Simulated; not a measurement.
A nudged elastic band was laid between two geometries of CH9NSi3 (14 atoms, charge 0, multiplicity 1).

Level of theory: RKS PBE-D4/6-31G* in the program.

- movable images: 5
- climbing image: yes
- spring: 5.0 eV/Å²
- optimiser: quadratic models (default)
- start path: through a guess of the saddle point
- force threshold: 0.05 eV/Å
- iteration limit: 60
- end points: relaxed

First end point:

```xyz
14
Properties=species:S:1:pos:R:3
N -2.001 1.853 0.368
Si -0.945 0.497 0.658
Si 1.288 0.754 0.900
C 0.396 -0.092 -0.590
Si 0.629 -1.934 -0.805
H -2.748 1.748 -0.322
H -1.578 2.779 0.296
H -1.703 -0.630 1.283
H 2.169 -0.112 1.747
H 1.933 2.070 0.580
H 0.472 0.463 -1.539
H 0.508 -2.614 0.530
H 1.981 -2.280 -1.366
H -0.414 -2.530 -1.712
```

Last end point:

```xyz
14
Properties=species:S:1:pos:R:3
N -1.800 1.940 0.090
Si -0.917 0.537 0.636
Si 1.322 0.758 0.870
C 0.400 -0.099 -0.595
Si 0.619 -1.945 -0.786
H -2.594 1.792 -0.536
H -2.033 2.645 0.790
H -1.674 -0.565 1.325
H 2.165 -0.139 1.722
H 2.003 2.049 0.539
H 0.454 0.451 -1.548
H 0.525 -2.608 0.559
H 1.959 -2.297 -1.371
H -0.443 -2.549 -1.666
```

**Question.** Which bonds break or form, and what moves?

**Answer.** No bond is made or broken. The height of N1 over the plane of its neighbours goes from -0.26 to 0.27 Å.

**Question.** Give the energies along the band, and the barrier.

**Answer.** The forces met the threshold. The highest image is number 2 of 0 to 6, 1.9 kJ/mol above the ends, which have the same energy within 2 meV. A vibrational analysis at the climbing image gives one clearly imaginary mode, 286i cm⁻¹: a first-order saddle point.

```csv
image,path coordinate (Å),energy (kJ/mol),height of N1 over the plane of its neighbours (Å)
0,0.00,0.0,-0.26
1,0.26,0.4,-0.23
2,0.53,1.9,0.00
3,0.66,1.2,0.14
4,0.80,0.3,0.25
5,0.94,0.0,0.27
6,1.08,-0.1,0.27
```

**Question.** What is the geometry of the highest image?

**Answer.** 
```xyz
14
Properties=species:S:1:pos:R:3
N -1.915 1.874 0.212
Si -0.948 0.506 0.631
Si 1.288 0.755 0.874
C 0.391 -0.113 -0.599
Si 0.636 -1.955 -0.791
H -2.690 1.844 -0.446
H -1.758 2.792 0.615
H -1.689 -0.621 1.285
H 2.142 -0.116 1.742
H 1.958 2.053 0.540
H 0.457 0.440 -1.549
H 0.561 -2.614 0.558
H 1.976 -2.292 -1.383
H -0.422 -2.580 -1.661
```

**Question.** What are the harmonic wavenumbers there?

**Answer.** 286i, 94, 108, 129, 145, 175, 244, 396, 425, 457, 504, 544, 563, 640, 676, 726, 762, 828, 830, 854, 880, 891, 912, 919, 927, 997, 1555, 2154, 2162, 2166, 2174, 2178, 2205, 3062, 3523, 3631 cm⁻¹.

The band took 9 iterations and roughly 4 core-minutes.

The run took 2.3 min on 2 threads of Arm Neoverse V2, with other jobs on the host, peak memory 0.16 GiB.
